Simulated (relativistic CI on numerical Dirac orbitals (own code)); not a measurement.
**Calculated levels, Cf LXX**

Method of calculation: Dirac-Coulomb-Breit CI, orbitals from a KLI potential per configuration, QED by a radiative potential, unscaled Slater integrals (own radial code, finite nucleus).

Configurations in the expansion (outside the closed core [Ar]): 3d¹⁰4s, 3d¹⁰4p, 3d¹⁰4d, 3d¹⁰4f, 3d¹⁰5s, 3d¹⁰5p, 3d¹⁰5d, 3d¹⁰5f, 3d¹⁰5g, 3d⁹4p², 3d⁹4s², 3d⁸4s4p², 3d¹⁰6s, 3d⁹4p4d, 3d¹⁰6p, 3d¹⁰6d, 3d⁹4s4p, 3d⁹4p4f, 3d¹⁰6f, 3d⁸4s4d², 3d⁹4d², 3d⁸4s4f², 3d¹⁰7s, 3d⁹4d4f, 3d⁹4s4d, 3d⁹4f², 3d¹⁰8s, 3d⁹4s4f, 3d⁸4s²4p, 3d⁹4s5s, 3d⁸4s²4d, 3d⁹4s5p, 3d⁸4s²4f, 3d⁸4s4p4d, 3d⁹4s5d, 3d⁹4s5f. Levels of other configurations are missing.

The lowest level is 3d¹⁰4s ²S1/2, with 100 % of that term; Hund's rules for 3d¹⁰4s give ²S with J = 1/2, in agreement.

| No. | Configuration | Term | J | E (eV) | % | Next component (%) | Landé g | Lifetime (s) |
| --- | --- | --- | --- | --- | --- | --- | --- | --- |
| 1 | 3d¹⁰4s | ²S | 1/2 | 0.00 | 100 |  | 1.987 |  |
| 2 | 3d¹⁰4p | ²P° | 1/2 | 166.97 | 100 |  | 0.650 | 9.67e-12 |
| 3 | 3d¹⁰4p | ²P° | 3/2 | 623.44 | 100 |  | 1.323 | 1.73e-13 |
| 4 | 3d¹⁰4d | ²D | 3/2 | 857.02 | 100 |  | 0.789 | 1.35e-13 |
| 5 | 3d¹⁰4d | ²D | 5/2 | 948.05 | 100 |  | 1.190 | 9.77e-13 |
| 6 | 3d¹⁰4f | ²F° | 5/2 | 1190.51 | 100 |  | 0.847 | 1.27e-12 |
| 7 | 3d¹⁰4f | ²F° | 7/2 | 1218.50 | 100 |  | 1.134 | 2.27e-12 |
| 8 | 3d¹⁰5s | ²S | 1/2 | 2198.27 | 100 |  | 1.993 | 1.86e-14 |
| 9 | 3d¹⁰5p | ²P° | 1/2 | 2279.19 | 100 |  | 0.657 | 2.03e-14 |
| 10 | 3d¹⁰5p | ²P° | 3/2 | 2496.91 | 100 |  | 1.327 | 4.82e-14 |
| 11 | 3d¹⁰5d | ²D | 3/2 | 2609.95 | 100 |  | 0.793 | 3.75e-14 |
| 12 | 3d¹⁰5d | ²D | 5/2 | 2654.80 | 100 |  | 1.194 | 2.79e-14 |
| 13 | 3d¹⁰5f | ²F° | 5/2 | 2763.66 | 100 |  | 0.851 | 1.57e-14 |
| 14 | 3d¹⁰5f | ²F° | 7/2 | 2779.20 | 100 |  | 1.137 | 1.56e-14 |
| 15 | 3d¹⁰5g | ²G | 7/2 | 2839.11 | 100 |  | 0.883 | 8.91e-15 |
| 16 | 3d¹⁰5g | ²G | 9/2 | 2846.13 | 100 |  | 1.106 | 9.05e-15 |
| 17 | 3d⁹4s² | ²D | 5/2 | 3067.76 | 100 |  | 1.179 | 2.31e-11 |
| 18 | 3d⁹4s4p | ⁴D° | 5/2 | 3211.87 | 29 | 29 ⁴P° | 1.254 | 7.30e-11 |
| 19 | 3d⁹4s4p | ²F° | 7/2 | 3223.76 | 42 | 35 ⁴F° | 1.223 | 2.22e-11 |
| 20 | 3d⁹4s4p | ²F° | 5/2 | 3224.76 | 38 | 27 ²D° | 1.127 | 1.27e-11 |
| 21 | 3d⁹4s4p | ²P° | 3/2 | 3226.20 | 38 | 31 ²D° | 1.124 | 9.18e-12 |
| 22 | 3d¹⁰6s | ²S | 1/2 | 3302.73 | 100 |  | 1.996 | 2.11e-14 |
| 23 | 3d⁹4s² | ²D | 3/2 | 3321.41 | 100 |  | 0.776 | 7.38e-12 |
| 24 | 3d¹⁰6p | ²P° | 1/2 | 3347.92 | 100 |  | 0.660 | 2.23e-14 |
| 25 | 3d⁹4p² | ²D | 5/2 | 3397.38 | 37 | 18 ⁴D | 1.180 | 4.02e-12 |
| 26 | 3d⁹4s4p | ⁴F° | 3/2 | 3465.88 | 64 | 17 ²D° | 0.614 | 1.77e-13 |
| 27 | 3d¹⁰6p | ²P° | 3/2 | 3468.67 | 100 |  | 1.328 | 4.88e-14 |
| 28 | 3d⁹4s4p | ²F° | 5/2 | 3477.66 | 40 | 35 ⁴F° | 0.997 | 1.11e-11 |
| 29 | 3d⁹4s4p | ²P° | 3/2 | 3480.76 | 29 | 26 ²D° | 1.089 | 2.99e-14 |
| 30 | 3d⁹4s4p | ⁴D° | 1/2 | 3482.18 | 53 | 41 ²P° | 0.413 | 2.63e-14 |
| 31 | 3d¹⁰6d | ²D | 3/2 | 3531.79 | 100 |  | 0.795 | 3.67e-14 |
| 32 | 3d¹⁰6d | ²D | 5/2 | 3557.21 | 100 |  | 1.196 | 2.87e-14 |
| 33 | 3d¹⁰6f | ²F° | 5/2 | 3616.55 | 100 |  | 0.853 | 1.85e-14 |
| 34 | 3d¹⁰6f | ²F° | 7/2 | 3625.76 | 100 |  | 1.139 | 1.86e-14 |
| 35 | 3d⁹4p² | ²D | 3/2 | 3652.85 | 42 | 32 ⁴F | 0.776 | 3.40e-14 |
| 36 | 3d⁹4s4p | ⁴F° | 9/2 | 3668.90 | 100 |  | 1.317 | 2.00e-09 |
| 37 | 3d⁹4s4p | ²D° | 5/2 | 3675.23 | 42 | 32 ⁴P° | 1.310 | 6.19e-12 |
| 38 | 3d⁹4s4p | ²D° | 3/2 | 3675.67 | 35 | 34 ²P° | 1.223 | 5.08e-14 |
| 39 | 3d⁹4s4p | ⁴D° | 7/2 | 3676.49 | 57 | 31 ²F° | 1.301 | 2.00e-11 |
| 40 | 3d⁹4s4p | ²P° | 1/2 | 3677.25 | 81 | 11 ⁴P° | 0.786 | 2.19e-14 |
| 41 | 3d⁹4s4p | ²F° | 7/2 | 3697.44 | 73 | 14 ⁴F° | 1.175 | 1.23e-13 |
| 42 | 3d⁹4s4p | ²P° | 3/2 | 3699.01 | 68 | 20 ²D° | 1.197 | 2.89e-14 |
| 43 | 3d⁹4s4p | ²D° | 5/2 | 3701.93 | 65 | 20 ²F° | 1.149 | 1.22e-13 |
| 44 | 3d⁹4p² | ⁴D | 7/2 | 3844.32 | 49 | 35 ⁴F | 1.298 | 1.69e-13 |
| 45 | 3d⁹4p² | ²G | 9/2 | 3846.48 | 63 | 32 ⁴F | 1.165 | 2.92e-13 |
| 46 | 3d⁹4p² | ²P | 3/2 | 3848.11 | 45 | 20 ⁴P | 1.274 | 1.55e-13 |
| 47 | 3d⁹4p² | ²F | 5/2 | 3849.09 | 41 | 32 ²D | 1.082 | 2.03e-13 |
| 48 | 3d⁹4p² | ²P | 1/2 | 3850.42 | 48 | 39 ²S | 1.248 | 2.25e-14 |
| 49 | 3d⁹4p² | ²D | 3/2 | 3850.78 | 55 | 27 ²P | 0.964 | 2.06e-14 |
| 50 | 3d⁹4p² | ⁴P | 5/2 | 3852.30 | 46 | 31 ²D | 1.302 | 2.03e-13 |
| 51 | 3d⁹4p² | ²F | 7/2 | 3853.77 | 68 | 18 ⁴F | 1.139 | 2.58e-13 |
| 52 | 3d⁹4s4d | ⁴P | 3/2 | 3906.47 | 45 | 33 ⁴S | 1.668 | 1.23e-13 |
| 53 | 3d⁹4s4d | ²G | 7/2 | 3911.88 | 49 | 33 ⁴G | 0.965 | 1.28e-13 |
| 54 | 3d⁹4s4d | ⁴D | 5/2 | 3914.27 | 40 | 25 ⁴F | 1.235 | 1.23e-13 |
| 55 | 3d⁹4s4d | ²G | 9/2 | 3917.50 | 43 | 43 ⁴G | 1.147 | 9.85e-14 |
| 56 | 3d⁹4s4d | ²P | 1/2 | 3917.55 | 33 | 28 ²S | 1.313 | 8.00e-14 |
| 57 | 3d⁹4s4p | ⁴P° | 1/2 | 3921.30 | 82 | 13 ⁴D° | 2.230 | 6.10e-13 |
| 58 | 3d⁹4s4d | ²D | 3/2 | 3922.00 | 39 | 23 ²P | 1.008 | 9.15e-14 |
| 59 | 3d⁹4s4d | ⁴F | 7/2 | 3923.30 | 31 | 27 ²F | 1.170 | 9.81e-14 |
| 60 | 3d⁹4s4d | ²F | 5/2 | 3924.28 | 44 | 21 ²D | 1.036 | 1.00e-13 |
| 61 | 3d⁹4s4p | ⁴D° | 3/2 | 3926.53 | 42 | 39 ⁴P° | 1.345 | 2.36e-13 |
| 62 | 3d⁹4s4p | ²F° | 7/2 | 3926.71 | 54 | 39 ⁴F° | 1.183 | 2.06e-11 |
| 63 | 3d⁹4s4p | ⁴D° | 5/2 | 3929.50 | 40 | 24 ⁴F° | 1.207 | 1.08e-11 |
| 64 | 3d¹⁰7s | ²S | 1/2 | 3936.34 | 100 |  | 1.998 | 3.02e-14 |
| 65 | 3d⁹4s4p | ²P° | 1/2 | 3949.97 | 73 | 26 ⁴D° | 0.476 | 7.78e-14 |
| 66 | 3d⁹4s4p | ²F° | 5/2 | 3951.86 | 68 | 16 ²D° | 0.939 | 1.23e-13 |
| 67 | 3d⁹4s4p | ²D° | 3/2 | 3954.82 | 64 | 14 ²P° | 0.861 | 1.10e-13 |
| 68 | 3d⁹4s4d | ⁴G | 11/2 | 3998.28 | 100 |  | 1.257 | 9.56e-13 |
| 69 | 3d⁹4s4d | ²P | 3/2 | 4001.07 | 53 | 22 ⁴S | 1.383 | 7.22e-13 |
| 70 | 3d⁹4s4d | ²P | 1/2 | 4005.08 | 54 | 30 ²S | 0.967 | 4.74e-13 |

Energies count from the lowest computed level; ° marks odd parity; lifetimes are radiative, by E1, M1, E2, M2 decay to levels of this space only.

The mean weight of the leading LS term, summed over parents, in these 70 levels is 70 %, and that of the leading jj configuration (from the same eigenvectors) 99 %, so jj coupling describes them better and the LS labels are nominal.

At this charge energies of transitions that change n are usually good to better than 1 %, and those within a shell (Δn = 0) to a few per cent.

LS names give the leading component of a level, which can be under half, so a name can repeat, a term be missing and a line seem to break the LS rules.

Time and hardware: the calculation behind this took 4.7 s of wall time on one thread (processor not recorded).
